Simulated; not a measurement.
Results of a calculation; reference values are marked as such.
Yb+, configuration [Xe] 4f14 6s1 (the NIST ground configuration). Level of theory: Dirac Kohn-Sham, PBE, spin-unpolarised, spherical densities, finite nucleus; Fermi nuclear charge, rms radius 5.3108 fm (a radial shooting solver on a logarithmic mesh with Libxc functionals).

Normalised radial functions P(r) = r R(r) (large component), r in bohr:

```
   r/bohr * 4f5/2, o 6s1/2, + 4f7/2 (the largest magnitude, 1.15, reaches the edge; | marks zero, & curves that meet)
0.0007198                             &
 0.001145                             &
 0.001806                             &o
 0.002872                             &o
 0.004532                             &o
 0.007208                             &o
  0.01137                             &o
  0.01809                             &o
  0.02877                            o&
  0.04539                           o &
  0.07218                            o|&
   0.1139                             |o  &
   0.1811                             |  o      +*
   0.2858                           o |                   +*
   0.4545                          o  |                          &
   0.7228                             |   o                  &
     1.14                             |    o        &
    1.814                       o     |     *+
    2.862               o             | *+
    4.551                   o         |&
    7.181                          o  &
    11.42                             &
```

4f5/2: eigenvalue -10.475 eV, 0 radial nodes, <r> = 0.774 bohr, 90 % of the charge inside 1.36 bohr. 6s1/2: eigenvalue -9.274 eV, 5 radial nodes at r = 0.0236, 0.0939, 0.244, 0.566, 1.46 bohr, <r> = 3.55 bohr, 90 % of the charge inside 5.19 bohr. 4f7/2: eigenvalue -9.157 eV, 0 radial nodes, <r> = 0.797 bohr, 90 % of the charge inside 1.41 bohr.

Timing: the run behind this needed 0.17 s on one thread (processor not recorded).
